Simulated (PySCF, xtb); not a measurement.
In(H)(F)2(HOMe) (CH5F2InO), SMILES CO.[F][InH][F] (of its parts, which are bonded in the computed structure), neutral, multiplicity 1.

GFN2-xTB run with xtb at its own geometry gives an orbital gap of 4.67 eV and a dipole moment of 3.95 D.

Geometry: r2SCAN-D4/def2-SVP. The structure was generated by enumeration; whether it is a known compound was not checked. The def2 effective core potentials stand for the cores of In; spin–orbit coupling is left out.

Problem. What does M06-2X/def2-TZVP run with PySCF give? (Estimate from the structure and the level; the computed values follow.)

Solution. gap 10.65 eV (levels -10.99 and -0.34 eV), dipole 2.90 D.
